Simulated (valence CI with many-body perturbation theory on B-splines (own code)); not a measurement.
E1 line list for Og⁸⁶⁺

Method: valence CI with perturbative core correlation (CI+MBPT): four valence electrons over a frozen Dirac-Fock core [Ar] 3d10, radial functions for each j: 11 s, 11 p, 9 d, 7 f, 5 g, 2 h, 1 i, with the one-electron correlation potential Σ1, the two-electron term Σ2, the three-electron term Σ3, Breit, model QED; selected CI, second order for the rest (own B-spline code, finite nucleus).

No measured spectrum was set against this ion. As an estimate, large intervals hold to a few tenths of a per cent, small ones and those within an open d or f shell to about a per cent. The list stops below the first excitations out of the core. The start configuration was taken from a lighter ion of the sequence.

Lines 201 to 250 of 283 in falling wavelength, among levels below 28030 × 10³ cm⁻¹, chosen from the strongest by gf and those to the six lowest levels. Wavelengths and rates use the calculated energies. Electric multipoles are in the length gauge, E1 and E2 with the static RPA response of the core. Weak lines are less certain than strong ones. Lines between different terms over intervals too small for the method are left out, as are lines whose strength nearly cancels. The highest levels of a list are the least certain.

Levels are named by their leading jj configuration (3d3/2^4 stands for four electrons in 3d with j = 3/2), which in mixed levels can hold well under half, so a name can repeat and another be missing. Letters in brackets count levels of one name in rising energy.

```
λ vac (Å)                           Upper                   Lower   A (s⁻¹)  S (a.u.)
    7.804  (4s 4p1/2 4p3/2 4d3/2) J=2 [a]  (4s 4p1/2^2 4p3/2) J=1  3.00e+12  3.52e-03
    7.800  (4s 4p1/2 4p3/2 4d3/2) J=1 [d]  (4s^2 4p1/2 4d3/2) J=2  6.28e+11  4.42e-04
    7.791  (4s 4p1/2 4p3/2 4d3/2) J=2 [d]  (4s^2 4p1/2 4d3/2) J=2  6.59e+12  7.69e-03
    7.685  (4s 4p1/2 4p3/2 4d3/2) J=1 [a]  (4s 4p1/2^2 4p3/2) J=2  7.53e+11  5.06e-04
    7.681  (4s 4p1/2 4p3/2 4d3/2) J=2 [a]  (4s 4p1/2^2 4p3/2) J=2  5.46e+12  6.11e-03
    7.658          (4s 4p1/2 4d3/2^2) J=2  (4s 4p1/2^2 4d3/2) J=1  2.51e+13  2.78e-02
    7.653  (4s 4p1/2 4p3/2 4d3/2) J=3 [a]  (4s 4p1/2^2 4p3/2) J=2  1.22e+12  1.88e-03
    7.632  (4s 4p1/2 4p3/2 4d3/2) J=2 [b]  (4s 4p1/2^2 4p3/2) J=1  6.53e+11  7.16e-04
    7.599  (4s 4p1/2 4p3/2 4d3/2) J=1 [b]  (4s 4p1/2^2 4p3/2) J=1  2.33e+12  1.51e-03
    7.584  (4s 4p1/2 4p3/2 4d3/2) J=2 [c]  (4s 4p1/2^2 4p3/2) J=1  2.30e+11  2.47e-04
    7.579  (4s 4p1/2 4p3/2 4d3/2) J=1 [c]  (4s 4p1/2^2 4p3/2) J=1  6.08e+10  3.92e-05
    7.552              (4s^2 4d3/2^2) J=2  (4s^2 4p1/2 4d3/2) J=1  8.63e+13  9.17e-02
    7.514  (4s 4p1/2 4p3/2 4d3/2) J=2 [b]  (4s 4p1/2^2 4p3/2) J=2  1.02e+13  1.07e-02
    7.498          (4s^2 4p3/2 4d3/2) J=2  (4s^2 4p1/2 4p3/2) J=2  5.55e+13  5.77e-02
    7.495  (4s 4p1/2 4p3/2 4d3/2) J=3 [b]  (4s 4p1/2^2 4p3/2) J=2  2.76e+13  4.01e-02
    7.485          (4s^2 4p3/2 4d3/2) J=3  (4s^2 4p1/2 4p3/2) J=2  6.16e+13  8.93e-02
    7.482  (4s 4p1/2 4p3/2 4d3/2) J=1 [b]  (4s 4p1/2^2 4p3/2) J=2  2.85e+13  1.77e-02
    7.478          (4s^2 4p3/2 4d3/2) J=1  (4s^2 4p1/2 4p3/2) J=2  9.80e+12  6.06e-03
    7.468              (4s^2 4d3/2^2) J=0  (4s^2 4p1/2 4d3/2) J=1  1.60e+14  3.28e-02
    7.467  (4s 4p1/2 4p3/2 4d3/2) J=2 [c]  (4s 4p1/2^2 4p3/2) J=2  8.12e+13  8.35e-02
    7.467  (4s 4p1/2 4p3/2 4d3/2) J=1 [d]  (4s 4p1/2^2 4p3/2) J=1  1.02e+14  6.29e-02
    7.467          (4s^2 4p3/2 4d3/2) J=2  (4s^2 4p1/2 4p3/2) J=1  3.81e+13  3.92e-02
    7.462  (4s 4p1/2 4p3/2 4d3/2) J=1 [c]  (4s 4p1/2^2 4p3/2) J=2  4.47e+13  2.75e-02
    7.461  (4s 4p1/2 4p3/2 4d3/2) J=3 [c]  (4s 4p1/2^2 4p3/2) J=2  4.67e+13  6.70e-02
    7.458  (4s 4p1/2 4p3/2 4d3/2) J=2 [d]  (4s 4p1/2^2 4p3/2) J=1  6.28e+13  6.43e-02
    7.447          (4s^2 4p3/2 4d3/2) J=0  (4s^2 4p1/2 4p3/2) J=1  7.57e+13  1.54e-02
    7.447          (4s^2 4p3/2 4d3/2) J=1  (4s^2 4p1/2 4p3/2) J=1  6.92e+13  4.23e-02
    7.444  (4s 4p1/2 4p3/2 4d3/2) J=0 [b]  (4s 4p1/2^2 4p3/2) J=1  8.11e+13  1.65e-02
    7.440          (4s^2 4p1/2 4d3/2) J=1      (4s^2 4p1/2^2) J=0  1.06e+14  6.49e-02
    7.384              (4s^2 4d3/2^2) J=2  (4s^2 4p1/2 4d3/2) J=2  7.26e+13  7.21e-02
    7.354  (4s 4p1/2 4p3/2 4d3/2) J=1 [d]  (4s 4p1/2^2 4p3/2) J=2  7.32e+11  4.31e-04
    7.345  (4s 4p1/2 4p3/2 4d3/2) J=2 [d]  (4s 4p1/2^2 4p3/2) J=2  3.95e+12  3.86e-03
    7.085              (4s^2 4d3/2^2) J=2  (4s 4p1/2^2 4p3/2) J=1  3.35e+10  2.94e-05
    7.065  (4s 4p1/2 4p3/2 4d5/2) J=2 [a]  (4s^2 4p1/2 4d3/2) J=2  3.77e+10  3.28e-05
    7.022  (4s 4p1/2 4p3/2 4d5/2) J=3 [a]  (4s^2 4p1/2 4d3/2) J=2  2.49e+08  2.98e-07
    7.011              (4s^2 4d3/2^2) J=0  (4s 4p1/2^2 4p3/2) J=1  2.69e+09  4.57e-07
    6.991  (4s 4p1/2 4p3/2 4d5/2) J=3 [b]  (4s^2 4p1/2 4d3/2) J=2  1.62e+09  1.91e-06
    6.983              (4s^2 4d3/2^2) J=2  (4s 4p1/2^2 4p3/2) J=2  2.54e+09  2.14e-06
    6.980  (4s 4p1/2 4p3/2 4d5/2) J=1 [a]  (4s^2 4p1/2 4d3/2) J=2  1.23e+11  6.20e-05
    6.963  (4s 4p1/2 4p3/2 4d5/2) J=2 [b]  (4s^2 4p1/2 4d3/2) J=2  4.36e+11  3.63e-04
    6.944  (4s 4p1/2 4p3/2 4d5/2) J=3 [c]  (4s^2 4p1/2 4d3/2) J=2  3.47e+09  4.01e-06
    6.920  (4s 4p1/2 4p3/2 4d5/2) J=1 [b]  (4s^2 4p1/2 4d3/2) J=2  1.20e+10  5.88e-06
    6.874  (4s 4p1/2 4p3/2 4d5/2) J=1 [c]  (4s^2 4p1/2 4d3/2) J=2  4.64e+10  2.23e-05
    6.864  (4s 4p1/2 4p3/2 4d5/2) J=2 [c]  (4s^2 4p1/2 4d3/2) J=2  6.85e+09  5.46e-06
    6.858  (4s 4p1/2 4p3/2 4d5/2) J=3 [d]  (4s^2 4p1/2 4d3/2) J=2  8.93e+09  9.95e-06
    6.847  (4s 4p1/2 4p3/2 4d5/2) J=2 [d]  (4s^2 4p1/2 4d3/2) J=2  1.81e+09  1.43e-06
    6.790  (4s 4p1/2 4p3/2 4d5/2) J=2 [a]  (4s 4p1/2^2 4p3/2) J=1  2.88e+10  2.22e-05
    6.712  (4s 4p1/2 4p3/2 4d5/2) J=1 [a]  (4s 4p1/2^2 4p3/2) J=1  4.74e+11  2.12e-04
    6.696  (4s 4p1/2 4p3/2 4d5/2) J=2 [b]  (4s 4p1/2^2 4p3/2) J=1  3.98e+11  2.95e-04
    6.696  (4s 4p1/2 4p3/2 4d5/2) J=2 [a]  (4s 4p1/2^2 4p3/2) J=2  2.23e+11  1.65e-04
```

The calculation behind this took 3.7 min (wall time) on one thread of Arm Neoverse V2. The host was shared with other jobs.
